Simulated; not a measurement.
Values are calculated unless marked as measured or tabulated.
All-electron atom: Ir3+ in [Kr] 4d10 4f14 5s2 5p5 5d6 5f1 (not the ground configuration). Level of theory: scalar-relativistic Kohn-Sham, PBEsol, spin-unpolarised, spherical densities, finite nucleus; Fermi nuclear charge, rms radius 5.4032 fm (a radial shooting solver on a logarithmic mesh with Libxc functionals).

Normalised radial functions P(r) = r R(r), r in bohr:

r	4p	4d
0.002674	0.0267	0.0003
0.003113	0.0343	0.0005
0.003653	0.0445	0.0007
0.004253	0.0568	0.0011
0.004991	0.0734	0.0017
0.005857	0.0944	0.0026
0.006818	0.1194	0.0039
0.008001	0.1521	0.0060
0.009315	0.1901	0.0090
0.01093	0.2383	0.0136
0.01273	0.2924	0.0201
0.01493	0.3579	0.0301
0.01739	0.4272	0.0439
0.0204	0.5047	0.0647
0.02375	0.5777	0.0925
0.02787	0.6459	0.1330
0.03245	0.6918	0.1848
0.03808	0.7055	0.2565
0.04468	0.6666	0.3479
0.05202	0.5656	0.4531
0.06104	0.3807	0.5797
0.07107	0.1303	0.7066
0.0834	-0.1940	0.8308
0.09709	-0.5219	0.9172
0.1139	-0.8238	0.9435
0.1326	-0.9957	0.8761
0.1557	-0.9799	0.6809
0.1812	-0.7358	0.3687
0.2126	-0.2492	-0.0738
0.2495	0.3883	-0.5783
0.2905	1.0015	-1.0379
0.3409	1.4997	-1.4115
0.3969	1.7265	-1.5963
0.4657	1.6768	-1.5864
0.5422	1.4127	-1.4080
0.6363	1.0226	-1.1081
0.7407	0.6561	-0.7915
0.8692	0.3536	-0.4926
1.012	0.1683	-0.2776
1.188	0.0642	-0.1316
1.382	0.0212	-0.0556
1.622	0.0052	-0.0188
1.904	0.0010	-0.0051
2.216	0.0002	-0.0012
2.601	0.0000	-0.0002
3.028	0.0000	0.0000
3.553	0.0000	0.0000
4.137	0.0000	0.0000
4.854	0.0000	0.0000
5.651	0.0000	0.0000
6.632	0.0000	0.0000
7.72	0.0000	0.0000
9.06	0.0000	0.0000
10.55	0.0000	0.0000
12.38	0.0000	0.0000

4p: eigenvalue -538.78 eV, 2 radial nodes at r = 0.0760, 0.227 bohr, <r> = 0.451 bohr, 90 % of the charge inside 0.654 bohr. 4d: eigenvalue -333.12 eV, 1 radial node at r = 0.207 bohr, <r> = 0.478 bohr, 90 % of the charge inside 0.715 bohr.

The run behind this took 0.2 s of wall time on one thread (processor not recorded).
